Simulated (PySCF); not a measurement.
Structure problem from calculated spectra and properties.

Formula: C3H10N2O2Si3.

* Rotational structure: rotational constants A, B, C: 1.055, 0.755, 0.495 GHz [PBE0-D3(BJ)/def2-SVP]
* Valence photoelectron: vertical ionisation energy: 8.84 eV [ΔSCF wB97X-D/def2-SVPD]
* Dipole: 2.72 D [wB97X-D/def2-SVPD]
* UV, strongest line: among the 10 lowest singlet transitions: S9 at 7.62 eV (163 nm, f = 0.110) [TDDFT wB97X-D/def2-SVPD]
* 13C NMR: chemical shifts (computed TMS as zero) by class: 130.9 (1 C), 128.5 (1 C), 113.1 (1 C) ppm [GIAO KT3/pcSseg-1]
* NMR, other nuclei: isotropic shieldings of nuclei other than C and H, by class: -22 (1 N), 70 (1 N), 250 (1 O), 284 (1 O), 407 (1 Si), 409 (1 Si), 414 (1 Si) ppm [GIAO KT3/pcSseg-1]
* 1H NMR: chemical shifts (computed TMS as zero) by class: 7.33 (1 H), 7.28 (1 H), 7.05 (1 H), 5.39 (2 H), 5.02 (2 H), 4.25 (3 H) ppm [GIAO KT3/pcSseg-1]
* Polarisability: 123.4 au [wB97X-D/def2-SVPD]

Gas-phase values; electronic properties from PySCF, density fitting. Levels stand in brackets. Isolated species at its PBE0-D3(BJ)/def2-SVP geometry (one conformer only). NMR classes are plain means over equivalent atoms (diastereotopic ones count apart unless rotation or inversion swaps them), as if these changed places fast.

**Question.** What is the compound? Reason from the data.

**Answer.** Numbering: `[SiH3:1][O:2][SiH2:3][O:4][SiH2:5][n:6]1[cH:7][cH:8][n:9][cH:10]1`. Its formula, C3H10N2O2Si3, gives 3 degrees of unsaturation: 1 ring and 2 π bonds in the structure found (Kekulé form). 3 carbons fall into 3 classes; from least to most shielded: aromatic CH next to a ring nitrogen [C10] (130.9 ppm), aromatic CH next to a ring nitrogen [C8] (128.5 ppm), aromatic CH next to a ring nitrogen [C7] (113.1 ppm). Hydrogen classes from least to most shielded: 1 H on an aromatic CH next to a ring nitrogen, C10 (7.33 ppm), 1 H on an aromatic CH next to a ring nitrogen, C8 (7.28 ppm), 1 H on an aromatic CH next to a ring nitrogen, C7 (7.05 ppm), 2 H on an oxygen-bound silicon, Si5 (5.39 ppm), 2 H on an oxygen-bound silicon, Si3 (5.02 ppm), 3 H on an oxygen-bound silicon, Si1 (4.25 ppm, a mean of values up to 1.4 ppm apart in this geometry). The other shieldings belong to: -22 ppm, pyridine-type nitrogen [N9]; 70 ppm, pyrrole-type nitrogen [N6]; 250 ppm, siloxane oxygen [O4]; 284 ppm, siloxane oxygen [O2]; 407 ppm, oxygen-bound silicon [Si1]; 409 ppm, oxygen-bound silicon [Si5]; 414 ppm, oxygen-bound silicon [Si3]. The first electron is taken from the HOMO, whose largest Löwdin shares are 0.29 on an aromatic CH next to a ring nitrogen, 0.24 on an aromatic CH next to a ring nitrogen, 0.20 on an aromatic CH next to a ring nitrogen and 0.10 on the pyrrole-type nitrogen. The optimised geometry has point group C1 and is an asymmetric top. Structure: `[SiH3]O[SiH2]O[SiH2]N1C=CN=C1`. The assignments are read from this structure; whether some other isomer fits the data as well wasn't checked.

Shape of the structure used: `[SiH3:1][O:2][SiH2:3][O:4][SiH2:5][n:6]1[cH:7][cH:8][n:9][cH:10]1`: O2–Si3–O4–Si5 3°, Si3–O4–Si5–N6 -24°, O4–Si5–N6–C7 -55°.

Wall time of the runs with 20 atoms in the input: KT3/pcSseg-1 NMR shielding, 80 s; TDDFT wB97X-D/def2-SVPD, 7.4 min; PBE0-D3(BJ)/def2-SVP geometry optimisation, 8.2 min. They ran on one thread (processor not recorded). The times give a sense of scale, and aren't a controlled comparison.
